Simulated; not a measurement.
Consider the ligand exchange at the Si–C bond: `[SiH3][CH]1[AlH][SiH2]1` + `[SiH3][GaH][SH]` → `[SiH3][S][GaH][SiH3]` + `[CH2]1[AlH][SiH2]1`.

Gas-phase electronic energies from the program, PBE0-D4/def2-TZVP geometries. CCSD(T)/CBS is the MP2 limit (def2-TZVPP, def2-QZVPP) plus CCSD(T) − MP2 in def2-TZVPP, frozen cores. DFT in def2-TZVPP. B3LYP here is the variant with VWN-RPA as its local correlation; programs differ in this. HSE06 is defined as in plane-wave codes. For Ga outer-core shells are correlated without core-valence functions, which leaves a few kJ/mol of doubt a bond. Scalar relativity is left out up to krypton. One conformer a species, not always the lowest. Close contacts that the SMILES don't draw, and that count in the energies: H···Al 1.90 Å in `[SiH3][CH]1[AlH][SiH2]1`.

`[SiH3][CH]1[AlH][SiH2]1`:

Cartesian coordinates in Å:
```
Si 0.603 1.163 -0.671
C 0.665 -0.570 -0.151
Al -0.348 0.106 1.478
Si -1.027 -1.412 -0.145
H -0.081 1.616 -1.911
H 1.830 1.964 -0.441
H -0.440 1.676 0.410
H 1.589 -1.115 -0.323
H 0.003 0.684 2.902
H -0.896 -2.853 0.195
H -1.898 -1.260 -1.344
```

`[SiH3][GaH][SH]`:

Cartesian coordinates in Å:
```
Si -0.373 -1.003 -0.773
Ga 0.836 0.294 0.850
S 0.195 2.368 1.234
H -1.475 -0.204 -1.377
H -0.964 -2.213 -0.138
H 0.534 -1.453 -1.864
H 2.067 -0.141 1.713
H -0.819 2.351 0.354
```

`[SiH3][S][GaH][SiH3]`:

Z-matrix (Å, degrees):
```
Si
S 1 2.138
H 1 1.484 2 107.1
H 1 1.485 2 111.2 3 119.3
H 1 1.485 2 111.2 3 -119.3
Ga 2 2.211 1 99.0 3 -179.9
Si 6 2.403 2 116.2 1 179.6
H 6 1.570 2 115.5 1 -0.3
H 7 1.489 6 109.9 2 120.7
H 7 1.489 6 109.9 2 -120.7
H 7 1.486 6 111.4 2 -0.1
```

`[CH2]1[AlH][SiH2]1`:

```xyz
8

C     0.027    0.726   -0.560
Al   -1.346    0.060    0.656
Si    0.757   -0.855    0.259
H    -0.269    0.531   -1.599
H     0.588    1.660   -0.522
H    -2.797    0.383    1.193
H     1.852   -0.549    1.220
H     1.187   -1.956   -0.647
```

```json
{"level": "PBE-D4", "ΔE (kJ/mol)": "1.3", "difference from CCSD(T)/CBS": "6.5"}
{"level": "r2SCANh-D4", "ΔE (kJ/mol)": "0.5", "difference from CCSD(T)/CBS": "5.7"}
{"level": "HSE06-D4", "ΔE (kJ/mol)": "-0.3", "difference from CCSD(T)/CBS": "4.9"}
{"level": "CAM-B3LYP-D4", "ΔE (kJ/mol)": "-11.1", "difference from CCSD(T)/CBS": "-5.9"}
{"level": "revPBE", "ΔE (kJ/mol)": "-6.8", "difference from CCSD(T)/CBS": "-1.6"}
{"level": "BLYP", "ΔE (kJ/mol)": "-17.6", "difference from CCSD(T)/CBS": "-12.4"}
{"level": "B3LYP", "ΔE (kJ/mol)": "-16.0", "difference from CCSD(T)/CBS": "-10.8"}
{"level": "LC-ωPBE", "ΔE (kJ/mol)": "-1.5", "difference from CCSD(T)/CBS": "3.7"}
{"level": "RPA@PBE/def2-TZVPP", "ΔE (kJ/mol)": "-6.1", "difference from CCSD(T)/CBS": "-0.9"}
{"level": "HF/def2-SVP", "ΔE (kJ/mol)": "-35.3", "difference from CCSD(T)/CBS": "-30.1"}
{"level": "MP2/def2-SVP", "ΔE (kJ/mol)": "-5.7", "difference from CCSD(T)/CBS": "-0.5"}
{"level": "SCS-MP2/def2-TZVPP", "ΔE (kJ/mol)": "-9.0", "difference from CCSD(T)/CBS": "-3.8"}
{"level": "SCS-MP2/def2-QZVPP", "ΔE (kJ/mol)": "-9.7", "difference from CCSD(T)/CBS": "-4.5"}
{"level": "HF/CBS(def2)", "ΔE (kJ/mol)": "-31.4", "difference from CCSD(T)/CBS": "-26.2"}
{"level": "MP2/CBS(def2)", "ΔE (kJ/mol)": "-4.7", "difference from CCSD(T)/CBS": "0.5"}
{"level": "CCSD/CBS(def2)", "ΔE (kJ/mol)": "-9.4", "difference from CCSD(T)/CBS": "-4.2"}
{"level": "CCSD(T)/CBS", "ΔE (kJ/mol)": "-5.2", "difference from CCSD(T)/CBS": "0"}
```

Largest T1 diagnostic among the species: 0.014.

The D4 term adds +3.2 kJ/mol with B3LYP and +1.7 kJ/mol with PBE0; it sums over pairs of atoms, weighted by their polarisabilities, and B3LYP, whose exchange is more repulsive, gets the larger term. Leaving LDA and LC-ωPBE aside and taking each functional with its dispersion term where it has one, the values, not all of them listed here, spread over 16.5 kJ/mol, from BHLYP-D4 to PBE-D4. LDA lies +16.9 kJ/mol from PBE without D4. In def2-TZVPP, CCSD(T) changes the Hartree–Fock value by +28.1 kJ/mol (the triples alone add +4.2 kJ/mol) and MP2 changes it by +28.6 kJ/mol.

CCSD(T)/CBS has its own doubt, a few kJ/mol and more with outer-core shells, so smaller differences from it don't rank the levels.

Wall times of runs on species here (8 to 11 atoms): PBE-D4/def2-TZVPP single point (4 runs), 2.5 to 5.5 s each; PBE0-D4/def2-TZVPP single point (4 runs), 2.2 to 6.5 s each; CCSD(T)/def2-SVP single point (4 runs), 1.1 to 5.5 s each; r2SCANh-D4/def2-TZVPP single point (4 runs), 4.8 to 11 s each; PBE0-D4/def2-TZVP relaxation (4 runs), 30 to 79 s each; PBE0-D4/def2-TZVP vibrational analysis (4 runs), 74 s to 4.3 min each. They ran on 2 to 4 threads of various Arm Neoverse and Intel Xeon processors. The hosts were shared, so the times are rough. The program was a development build.
